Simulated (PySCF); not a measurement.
## A series of derivatives of CC(C)(C)[SiH3]

Parent skeleton `[CH3:1][C:2]([CH3:3])([CH3:4])[SiH3:5]`; one hydrogen on atom 5 is replaced by X. Hydrogens on one atom are averaged.

How the numbers were obtained: shieldings: GIAO PBE0/pcSseg-1, coordinates at the PBE0-D3(BJ)/def2-SVP level, in PySCF 2.14 (single conformer, non-relativistic Hamiltonian, no solvent model, equivalent nuclei averaged).

Chemical shifts δ = σref − σ; TMS for 13C (σref 184.41), 29Si (σref 351.99), 1H (σref 31.27), all at this level.

Parent (X = H): C1/C3/C4 29.3, C2 16.4, Si5 -43.1, H(C1)/H(C3)/H(C4) 1.05, H(Si5) 3.80 ppm. Effects are Δδ = δ(X) − δ(H), positive for deshielding.

Known members:
```json
{"X": "OiPr", "C1/C3/C4": "-3.1", "C2": "+1.1", "Si5": "+38.9", "H(C1)/H(C3)/H(C4)": "-0.06", "H(Si5)": "+0.82"}
```

Four more derivatives gave (Δδ, ppm):
```tsv
compound	C1/C3/C4	C2	Si5	H(C1)/H(C3)/H(C4)	H(Si5)
1	-1.9	+1.1	-4.1	+0.02	+0.31
2	-1.0	-0.7	-9.4	+0.07	+0.47
3	-0.6	+1.4	+22.7	+0.11	+0.02
4	-1.0	+1.0	+17.2	+0.04	+0.12
```

Q: Their substituents are CH2NH2, CH=NMe, CHF2, COCH3. Which is which?

A: 1: X = COCH3 (CC(=O)[SiH2]C(C)(C)C); 2: X = CH=NMe (C/N=C\[SiH2]C(C)(C)C); 3: X = CH2NH2 (CC(C)(C)[SiH2]CN); 4: X = CHF2 (CC(C)(C)[SiH2]C(F)F).

Cost: 6 timed runs behind this (PBE0/pcSseg-1 NMR shielding; inputs of 17 to 27 atoms) took 24 s to 1.9 min of wall time each (median 71 s), on one thread of Arm Neoverse N1 (where recorded). Some hosts were shared with other jobs.
